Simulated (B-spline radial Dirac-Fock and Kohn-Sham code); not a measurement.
Model: Dirac-Fock (average of configuration) total-energy differences with a finite nucleus, the Breit interaction including its frequency dependence, and self-energy and vacuum-polarisation corrections. Program: an atomic code on a B-spline grid. Free atoms and ions in their tabulated ground configurations, energies from the vacuum level.

Task: Order these levels by binding energy, lowest first.
A. Rf⁴⁺ 4p1/2
B. Ce⁺ 3p1/2
C. Er⁺ 3d3/2
D. Ni 2p1/2
E. Tm⁴⁺ 3d3/2
F. Mt⁷⁺ 4p3/2

Result: D (886.2 eV), B (1289.6 eV), C (1459.1 eV), E (1576.3 eV), F (1963.6 eV), A (2098.8 eV).

Values without a named source are computed, but for edge energies of neutral atoms, which are taken from tables.
